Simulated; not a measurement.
Someone proposes this structure and relaxes it. Cl3Si (intended: SMILES Cl[Si](Cl)Cl), all coordinates scaled by 0.88.

```xyz
4

Cl     1.6264    -0.3808    -0.1265
Si    -0.0081     0.0026     0.4605
Cl    -1.1264    -1.2251    -0.1798
Cl    -0.4919     1.6034    -0.1542
```
Charge 0, spin multiplicity 2.

Question: Does this structure survive relaxation with PBE/def2-TZVP, unrestricted, and what comes out?

Answer: After 6 energy evaluations the energy has fallen by 79.7 kcal/mol and the intended bonds are there. The end point (C3v): minimum.

Final geometry:
Bond lengths (Å): Cl1–Si2 2.064, Si2–Cl3 2.064, Si2–Cl4 2.064; angles (°): Cl1–Si2–Cl3 109.5, Cl1–Si2–Cl4 109.5, Cl3–Si2–Cl4 109.5.

At the end point <S²> = 0.75. Bonds are judged by distance (1.2 times the sum of covalent radii, 1.32 for bridging hydrogen, 1.5 where pieces are held stiffly; atoms across a flat four-ring of two O, N, S or halogen bridges, and doubly bridged s-block atoms, are not joined).
